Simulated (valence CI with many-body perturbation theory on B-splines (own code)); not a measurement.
## Sg LVII: one-electron terms

Method: relativistic CI+MBPT: four valence electrons over a frozen Dirac-Fock core [Kr] 4d10, a basis of 7 s, 7 p, 7 d, 7 f, 4 g, 2 h functions for each j, with the one-electron correlation potential Σ1, the two-electron term Σ2, the three-electron term Σ3, Breit, model QED; selected CI, second order for the rest, scaled by the run's own slope (own B-spline code, finite nucleus).

The last digits are not significant, and no measured levels were compared; by estimate large intervals hold to a few tenths of a per cent, small ones and those within an open d or f shell to about a per cent. The list stops below the first excitations out of the core. The start configuration was taken from a lighter ion of the sequence.

These are the spectroscopic orbitals of the CI (the correlating ones are not listed), shaped by the core and the other valence electrons. h is the expectation value of the core's Dirac-Fock operator, without the valence repulsion; Σ1 is computed up to l = 3 at one energy for each symmetry, that of its lowest orbital but kept below the first core excitation, so for empty shells it is not the orbital's own correlation shift; Breit and QED include the response of the core.

```tsv
Orbital	h (hartree)	Σ1 (cm⁻¹)	Breit (cm⁻¹)	QED (cm⁻¹)	⟨r⟩ (bohr)
5s1/2	-107.77	-22760	24114	17470	0.4310
6s1/2	-69.206	-7961	11881	8813	0.6722
7s1/2	-48.298	-4012	6781	5160	0.9633
5p1/2	-103.99	-22591	36259	3218	0.4331
6p1/2	-67.205	-8266	18742	1698	0.6765
7p1/2	-47.101	-4197	10600	1000	0.9728
5p3/2	-94.521	-15551	16041	3498	0.4797
6p3/2	-62.267	-6550	8669	1917	0.7319
7p3/2	-44.185	-3499	6029	1152	1.038
5d3/2	-88.913	-17034	13923	-656	0.4788
6d3/2	-59.219	-7252	7754	-342	0.7388
7d3/2	-42.346	-3906	4697	-200	1.053
5d5/2	-87.13	-15687	9289	47.0	0.4899
6d5/2	-58.26	-6749	5114	44.8	0.7519
7d5/2	-41.768	-3647	3166	33.4	1.069
4f5/2	-133.76	-33705	12521	-2641	0.2420
5f5/2	-80.772	-17456	5719	-897	0.4744
4f7/2	-132.46	-31993	4835	-1700	0.2459
5f7/2	-80.228	-16689	2532	-536	0.4785
5g7/2	-74.672		332	-395	0.4457
5g9/2	-74.493		-888	-247	0.4477
```

Among the shells of the start configuration 4f4, Σ1 is largest in size for 4f5/2, where it is 0.11 % of h.

Lowest root of each symmetry, sizes in configuration state functions:

```
 J  Parity  Roots  Reference  Variational  Second order  Change by selected CI (cm⁻¹)  Change by second order (cm⁻¹)
 0    even      7         30         7507         14124                        -10710                             -1
 1    even      8         72        17678         43326                         -6893                             -1
 2    even     18        116        26713         40119                         -8230                             -1
 3    even     14        126        27135         82559                         -7191                             -5
 4    even     20        137        27842         58905                         -6729                             -4
 5    even     15        120        26959         32337                         -5716                             -3
 6    even     14        100        26322         39296                         -6112                             -1
 7    even      8         70        21308         18098                         -5926                             -1
 8    even      8         49        16467         23842                         -5936                             -1
 9    even      3         26        10479         15206                         -5689                             -1
10    even      2         14         5582           667                         -5987                             -1
 0     odd      1         22         4899         13619                         -8683                             -3
 1     odd      2         61        12632         40064                         -8423                             -4
 2     odd      3         87        16916         49824                         -8756                             -4
 3     odd      2         99        19283         48458                         -9631                            -10
 4     odd      2         98        17826         47079                         -6896                             -5
 5     odd      2         86        16789         42681                         -7628                             -5
 6     odd      1         66        14172         48693                         -7051                            -19
 7     odd      1         44        13058         32806                         -7425                            -14
 8     odd      1         25        10054         22426                         -7539                             -9
```

Run time: the calculation behind this needed 2.2 min (wall time) on one thread of Intel Xeon at 2.3 GHz. The host was shared with other jobs.
